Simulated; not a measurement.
The numbers below are computed, except where a source is named.
Am39+, configuration [Kr] 4d10 4f10.

Level of theory: Dirac Kohn-Sham, BLYP, spin-unpolarised, spherical densities, finite nucleus; open shells fill j = l - 1/2 first; Fermi nuclear charge, rms radius 5.9048 fm (a radial shooting solver on a logarithmic mesh with Libxc functionals).

Energy parts (eV):
part                       energy
total                  -807170.73
kinetic                1009190.53
electron-nucleus      -2017564.98
Hartree                 213491.45
exchange-correlation    -12287.74

Orbitals (lengths in bohr, moments of r in powers of bohr):
1s1/2: occ. 2; eigenvalue (eV) -126547.9; <1/r> 129.8; <r> 0.01302; <r^2> 0.0002391
2s1/2: occ. 2; eigenvalue (eV) -25094.03; <1/r> 33.08; <r> 0.05378; <r^2> 0.003500
2p1/2: occ. 2; eigenvalue (eV) -24308.19; <1/r> 33.09; <r> 0.04331; <r^2> 0.002389
2p3/2: occ. 4; eigenvalue (eV) -19809.06; <1/r> 23.66; <r> 0.05395; <r^2> 0.003549
3s1/2: occ. 2; eigenvalue (eV) -7444.056; <1/r> 12.03; <r> 0.1399; <r^2> 0.02254
3p1/2: occ. 2; eigenvalue (eV) -7080.806; <1/r> 11.95; <r> 0.1310; <r^2> 0.02015
3p3/2: occ. 4; eigenvalue (eV) -6028.749; <1/r> 9.457; <r> 0.1499; <r^2> 0.02612
3d3/2: occ. 4; eigenvalue (eV) -5451.372; <1/r> 9.356; <r> 0.1289; <r^2> 0.01949
3d5/2: occ. 6; eigenvalue (eV) -5241.178; <1/r> 8.870; <r> 0.1344; <r^2> 0.02106
4s1/2: occ. 2; eigenvalue (eV) -2894.355; <1/r> 5.302; <r> 0.2968; <r^2> 0.09947
4p1/2: occ. 2; eigenvalue (eV) -2727.653; <1/r> 5.207; <r> 0.2934; <r^2> 0.09797
4p3/2: occ. 4; eigenvalue (eV) -2429.589; <1/r> 4.361; <r> 0.3265; <r^2> 0.1209
4d3/2: occ. 4; eigenvalue (eV) -2164.485; <1/r> 4.210; <r> 0.3181; <r^2> 0.1161
4d5/2: occ. 6; eigenvalue (eV) -2107.953; <1/r> 4.043; <r> 0.3273; <r^2> 0.1227
4f5/2: occ. 6; eigenvalue (eV) -1766.947; <1/r> 3.835; <r> 0.3042; <r^2> 0.1061
4f7/2: occ. 4; eigenvalue (eV) -1750.694; <1/r> 3.773; <r> 0.3083; <r^2> 0.1088

The highest occupied level is 4f7/2 at -1750.7 eV. The electron density at the nucleus is 7.867e+06 e/bohr^3. For comparison, the ionisation energy in NIST's Atomic Spectra Database is 1730 eV (theoretical). In exact Kohn-Sham theory the highest level is minus the ionisation energy; the functional's error, spin-orbit coupling or QED terms that a run lacks, the filling of open shells and the uncertainty of a tabulated value can all part the two. The density falls to 0.001 e/bohr^3 at r = 0.99 bohr. Summed over all electrons, <r^2> = 3.571 bohr^2, which gives a Langevin (diamagnetic) susceptibility term of -2.83 x 10^-6 cm^3/mol.

Beside tabulated values, note that spin-unpolarised runs miss the spin-polarisation part of the exchange energy of open shells.

Time and hardware: the calculation behind this took 0.12 s (wall time) on one thread (processor not recorded).
